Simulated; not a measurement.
Reactions of H₆NPSSi (`[SiH3]NPS`).

Program: an electronic-structure code. Geometries: PBE0-D4/def2-TZVP. ΔE: electronic, gas phase. CCSD(T)/CBS is the MP2 limit (def2-TZVPP, def2-QZVPP) plus CCSD(T) − MP2 in def2-TZVPP, frozen cores. This one scheme is used for every species. Each species was taken in one conformer, which may not be the lowest.

Problem. Order these by ΔE at CCSD(T)/CBS, lowest first. (An estimate is asked.)
A. `[SiH3]NPS` + silanol → `O[SiH2]PS` + `N[SiH3]`
B. `[SiH3]NPS` + H₂O → `OPS` + `N[SiH3]`
C. `[SiH3]NPS` + `BNC` → `[SiH3]NP` + `BNCS`
D. `[SiH3]NPS` + H₂ → `[SiH3]NP` + H₂S
E. `[SiH3]NPS` → `NPS[SiH3]`

Solution. A (-0.17 eV), E (-0.08 eV), B (+0.03 eV), D (+0.12 eV), C (+0.82 eV).

Largest T1 diagnostic: 0.014, for `OPS`.

Wall times of runs on species here: PBE0-D4/def2-TZVP vibrational analysis (12 runs), 0.15 s to 3.3 min each. They ran on 2 to 4 threads of various Arm Neoverse and Intel Xeon processors (where recorded). Some shared hosts; development build.
